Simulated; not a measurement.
C₉H₂₄AsIn⁺, that is In(AsMe3)Et3 with one electron fewer. Charge 1, multiplicity 2. Geometry r2SCAN-D4/def2-SVP, that of the neutral singlet; atoms count from 1.

```xyz
35

In   -0.2476    0.8788    1.2000
As    0.2249   -0.7952   -1.0861
C     1.8644   -0.4931   -2.1061
C     0.3500   -2.7226   -0.7871
C    -1.0946   -0.7515   -2.5274
H     1.9272   -1.1792   -2.9645
H     2.7324   -0.6471   -1.4484
H     1.8813    0.5469   -2.4638
H     1.1609   -2.9259   -0.0722
H    -0.5938   -3.0823   -0.3515
H     0.5469   -3.2561   -1.7295
H    -2.0792   -1.0319   -2.1251
H    -1.1616    0.2719   -2.9248
H    -0.8168   -1.4430   -3.3375
C     0.7874    2.6429    0.3662
C     0.1610    3.1644   -0.9262
H     1.8501    2.3820    0.2082
H     0.7865    3.4348    1.1379
H     0.6909    4.0427   -1.3418
H     0.1548    2.3971   -1.7233
H    -0.8910    3.4664   -0.7813
C     0.8241   -0.4299    2.6203
C     2.3020   -0.6196    2.2821
H     0.3032   -1.4043    2.6573
H     0.7162    0.0043    3.6314
H     2.8284   -1.2842    2.9936
H     2.4445   -1.0612    1.2779
H     2.8495    0.3390    2.2775
C    -2.4498    0.7596    1.0761
C    -2.9952   -0.6607    1.2178
H    -2.7700    1.2075    0.1173
H    -2.8705    1.4107    1.8645
H    -4.0985   -0.7112    1.1452
H    -2.5993   -1.3373    0.4372
H    -2.7189   -1.1130    2.1863
```

In the def2 sets In takes a core potential; there is no spin–orbit coupling.

(1) Estimate the Mulliken populations of the heavy atoms from the PBE0/def2-SVP orbitals of the program.

(2) Where does the spin sit?

(3) And the Mayer bond orders between heavy atoms (over 0.3)?

Answers

(1) 
```
atom  charge (e)  spin (α − β)
 In1        0.59          0.12
 As2        0.05         -0.01
  C3       -0.22          0.00
  C4       -0.23          0.00
  C5       -0.22          0.00
 C15       -0.32          0.12
 C16       -0.12          0.00
 C22       -0.26          0.52
 C23       -0.13         -0.02
 C29       -0.31          0.16
 C30       -0.11         -0.01
```
Mulliken values depend strongly on the basis.

(2) Summed by element: In 0.12, As -0.01, C 0.77, H 0.11, of 1 unpaired in all. Largest on single atoms: C22 0.52, C29 0.16, In1 0.12.

(3) In1–As2 0.45 (2.87 Å); In1–C15 0.86 (2.21 Å); In1–C22 0.63 (2.21 Å); In1–C29 0.85 (2.21 Å); As2–C3 1.04 (1.95 Å); As2–C4 1.04 (1.95 Å); As2–C5 1.04 (1.95 Å); C15–C16 1.08 (1.53 Å); C22–C23 1.11 (1.53 Å); C29–C30 1.09 (1.53 Å).
